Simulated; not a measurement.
V4+, configuration [Ne] 3s1.75 3p6 3d1.25 (fractional occupations, a model configuration).

All-electron calculation, scalar-relativistic Kohn-Sham, r2SCAN, spin-polarised, spherical densities, finite nucleus; open shells are filled with parallel spins first; meta-GGA in the generalised Kohn-Sham scheme; Fermi nuclear charge, rms radius 3.6002 fm. Program: a radial shooting solver on a logarithmic mesh with Libxc functionals.

Energy parts (Ry):
part                       energy
total                 -1890.09281
kinetic                1907.92325
electron-nucleus      -4420.94828
Hartree                 710.48572
exchange-correlation    -87.55350

Orbitals (lengths in bohr, moments of r in powers of bohr; r(max) is where P^2 peaks):
| orbital | occ. | eigenvalue (Ry) | r(max) |
|---|---|---|---|
| 1s up | 1 | -400.0446 | 0.04350 |
| 1s down | 1 | -400.0360 | 0.04350 |
| 2s up | 1 | -49.13380 | 0.2552 |
| 2s down | 1 | -49.06850 | 0.2552 |
| 2p up | 3 | -41.62581 | 0.2082 |
| 2p down | 3 | -41.57206 | 0.2081 |
| 3s up | 1 | -9.34486 | 0.8090 |
| 3s down | 0.75 | -9.14950 | 0.8104 |
| 3p up | 3 | -7.28069 | 0.8289 |
| 3p down | 3 | -7.08858 | 0.8309 |
| 3d up | 1.25 | -4.11651 | 0.8194 |
| 3d down | 0 | -3.92218 | 0.8233 |
| 4s up | 0 | -2.77731 | 2.141 |
| 4s down | 0 | -2.62619 | 2.178 |
| 4p up | 0 | -2.26538 | 2.381 |

The highest occupied level is 3d up at -56.008 eV. The spin density at the nucleus is 14.86 e/bohr^3 (1s 0.25, 2s -0.63, 3s 15.24). The density falls to 0.001 e/bohr^3 at r = 2.54 bohr. Spin moment in Bohr magnetons: 1.5. Summed over all electrons, <r^2> = 10.78 bohr^2, which gives a Langevin (diamagnetic) susceptibility term of -8.54 x 10^-6 cm^3/mol.

Run time: the calculation behind this needed 0.13 s of wall time on one thread of Intel Xeon Platinum 8488C. The host was shared with other jobs, which can slow a run.
